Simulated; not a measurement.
`C[O][Mo]([OH])([F])([F])([F])[Cl]` + `NC=[Se]` → `CNC=[Se]` + `[OH][Mo]([OH])([F])([F])([F])[Cl]`  (substitution at a C–O bond)

Calculated with an electronic-structure code (gas phase, PBE0-D4/def2-TZVP geometries, no zero-point term in ΔE). CCSD(T)/CBS is the MP2 limit (def2-TZVPP, def2-QZVPP) plus CCSD(T) − MP2 in def2-TZVPP, frozen cores. DFT in def2-TZVPP. B3LYP here is the variant with VWN-RPA as its local correlation; programs differ in this. def2 core potentials past Kr. For Mo, Se outer-core shells are correlated without core-valence functions, which leaves a few kJ/mol of doubt a bond. Scalar relativity is left out up to krypton. Each species was taken in one conformer, which may not be the lowest.

| level | ΔE (kcal/mol) | difference from CCSD(T)/CBS |
| --- | --- | --- |
| PBE-D4 | 1.5 | -0.9 |
| r2SCAN-D4 | 1.7 | -0.7 |
| PBE0-D4 | 1.2 | -1.2 |
| B3LYP-D4 | 2.4 | 0.0 |
| ωB97X-V | 1.5 | -0.9 |
| ωB97M-V | 1.1 | -1.3 |
| B2PLYP | 3.0 | 0.6 |
| PBE | 1.3 | -1.1 |
| r2SCAN | 1.6 | -0.8 |
| PBE0 | 1.0 | -1.4 |
| B3LYP | 2.1 | -0.3 |
| HF/def2-TZVPP | 2.4 | 0.0 |
| MP2/def2-TZVPP | 3.9 | 1.5 |
| SCS-MP2/def2-TZVPP | 3.8 | 1.4 |
| CCSD/def2-TZVPP | 2.3 | -0.1 |
| CCSD(T)/def2-TZVPP | 2.9 | 0.5 |
| HF/def2-QZVPP | 2.3 | -0.1 |
| MP2/def2-QZVPP | 3.5 | 1.1 |
| SCS-MP2/def2-QZVPP | 3.4 | 1.0 |
| HF/CBS(def2) | 2.3 | -0.1 |
| MP2/CBS(def2) | 3.4 | 1.0 |
| CCSD/CBS(def2) | 1.8 | -0.6 |
| CCSD(T)/CBS | 2.4 | 0 |

Largest T1 diagnostic among the species: 0.025, so the coupled-cluster value is less sure than usual.

CCSD(T)/CBS has its own doubt, a few kJ/mol and more with outer-core shells, so smaller differences from it don't rank the levels.

Wall times of runs on species here (6 to 12 atoms): PBE0-D4/def2-TZVPP single point (4 runs), 2.1 to 11 s each on 2 to 4 threads, plus one NVIDIA H100 GPU for 2 of the runs; PBE0-D4/def2-TZVP vibrational analysis (2 runs), 59 s to 1.7 min each on 2 threads, plus one NVIDIA H100 GPU for one of the runs. They ran on various AMD EPYC, Arm Neoverse and Intel Xeon processors. The hosts and some GPUs were shared, so the times are rough. The program was a development build.
